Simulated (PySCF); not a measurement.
Spectrum to structure. Method: PySCF, TDDFT wB97X-D/def2-SVPD, vertical, gas phase, core orbitals frozen in the response. Geometries: PBE0-D3(BJ)/def2-SVP, one conformer each.

| state | λ (nm) | f |
| --- | --- | --- |
| S1 | 219.6 | 0.120 |
| S2 | 193.7 | 0.036 |
| S3 | 189.8 | 0.0095 |
| S4 | 185.7 | 0.014 |
| S5 | 177.0 | 0.013 |
| S6 | 174.6 | 0.0020 |

**Question.** Which structure fits? All have the formula C7H9N.
A. `NCC1=C[C@@H]2[C@@H]3[C@H]1[C@H]23`
B. `CCc1ccncc1`
C. `NCC1=CC=CC=C1`

**Answer.** A. Its S1, at 5.65 eV, is the highest among the candidates; the nearest of the others has S1 at 5.39 eV. S1 is HOMO→LUMO (92%). Löwdin shares by element: HOMO carbon 62% or more, nitrogen 10% (atoms not listed hold the other 28%); LUMO carbon 63% or more (atoms not listed hold the other 37%). At the same level the other candidates give, for their lowest levels:
- `NCc1ccccc1`: 230 nm (f 0.001); 206 nm (f 0.072); 193 nm (f 0.093); 189 nm (f 0.053); 180 nm (f 0.000); T1 4.16 eV; HOMO -8.66, LUMO 1.36 eV
- `CCc1ccncc1`: 242 nm (f 0.005); 232 nm (f 0.000); 221 nm (f 0.027); 195 nm (f 0.001); 173 nm (f 0.381); T1 4.35 eV; HOMO -9.24, LUMO 1.00 eV
Triplets come from the Tamm–Dancoff approximation.

Timing: 3 timed runs behind this (TDDFT wB97X-D/def2-SVPD; inputs of 17 atoms) needed 1.8 to 3.1 min of wall time each, on one thread of Arm Neoverse N1 (where recorded). Some hosts were shared with other jobs, which can slow a run.
